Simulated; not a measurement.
Relaxation of C3H6FIn (11 atoms, charge 0, multiplicity 1), to a largest force component of 0.02 eV/Å in at most 40 steps.

All numbers below come from RKS r2SCANh-D4/def2-SVP.

```xyz
11
Properties=species:S:1:pos:R:3
C -2.108 0.536 0.424
In 0.033 0.320 0.960
C 1.628 0.351 -0.595
C 1.706 -0.885 -1.034
F 0.859 -1.829 -0.473
H -2.194 0.391 -0.651
H -2.476 1.527 0.687
H -2.704 -0.214 0.941
H 0.641 0.059 2.574
H 2.284 1.087 -1.039
H 2.329 -1.345 -1.793
```

Problem. Where does it end, and by what steps?

Solution. The run converged. The force dipped under the threshold on the way, but the program's further checks kept it going. After 37 steps the energy has fallen by 0.128 eV; F5 moved furthest, 1.57 Å.

```json
{"step": "0", "energy less start (eV)": "0.0000", "largest force component (eV/Å)": "0.983", "accepted": "yes"}
{"step": "2", "energy less start (eV)": "-0.0575", "largest force component (eV/Å)": "0.197", "accepted": "yes"}
{"step": "4", "energy less start (eV)": "-0.0622", "largest force component (eV/Å)": "0.147", "accepted": "yes"}
{"step": "6", "energy less start (eV)": "-0.0650", "largest force component (eV/Å)": "0.100", "accepted": "yes"}
{"step": "8", "energy less start (eV)": "-0.0665", "largest force component (eV/Å)": "0.024", "accepted": "yes"}
{"step": "10", "energy less start (eV)": "-0.0668", "largest force component (eV/Å)": "0.018", "accepted": "yes"}
{"step": "12", "energy less start (eV)": "-0.0669", "largest force component (eV/Å)": "0.073", "accepted": "yes"}
{"step": "14", "energy less start (eV)": "-0.0672", "largest force component (eV/Å)": "0.048", "accepted": "yes"}
{"step": "16", "energy less start (eV)": "-0.0652", "largest force component (eV/Å)": "0.230", "accepted": "no"}
{"step": "18", "energy less start (eV)": "-0.0677", "largest force component (eV/Å)": "0.012", "accepted": "yes"}
{"step": "20", "energy less start (eV)": "-0.0689", "largest force component (eV/Å)": "0.328", "accepted": "yes"}
{"step": "22", "energy less start (eV)": "-0.0730", "largest force component (eV/Å)": "0.219", "accepted": "yes"}
{"step": "24", "energy less start (eV)": "-0.0815", "largest force component (eV/Å)": "0.306", "accepted": "yes"}
{"step": "26", "energy less start (eV)": "-0.0973", "largest force component (eV/Å)": "0.079", "accepted": "yes"}
{"step": "28", "energy less start (eV)": "-0.1083", "largest force component (eV/Å)": "0.501", "accepted": "yes"}
{"step": "30", "energy less start (eV)": "-0.1181", "largest force component (eV/Å)": "0.127", "accepted": "yes"}
{"step": "32", "energy less start (eV)": "-0.1247", "largest force component (eV/Å)": "0.133", "accepted": "yes"}
{"step": "34", "energy less start (eV)": "-0.1269", "largest force component (eV/Å)": "0.070", "accepted": "yes"}
{"step": "36", "energy less start (eV)": "-0.1274", "largest force component (eV/Å)": "0.081", "accepted": "no"}
{"step": "37", "energy less start (eV)": "-0.1279", "largest force component (eV/Å)": "0.018", "accepted": "yes"}
```

```xyz
11
Properties=species:S:1:pos:R:3
C -1.975 0.259 0.499
In 0.076 0.623 1.055
C 1.680 -0.056 -0.213
C 1.474 -0.764 -1.321
F 0.249 -1.120 -1.739
H -2.023 -0.210 -0.491
H -2.543 1.200 0.488
H -2.449 -0.406 1.236
H 0.546 1.465 2.496
H 2.732 0.154 0.003
H 2.235 -1.146 -2.012
```

Whether the end is a true minimum wasn't checked by a vibrational analysis.

The run took 4.1 min on 2 threads of Arm Neoverse N1 (shared host), peak memory 0.25 GiB.
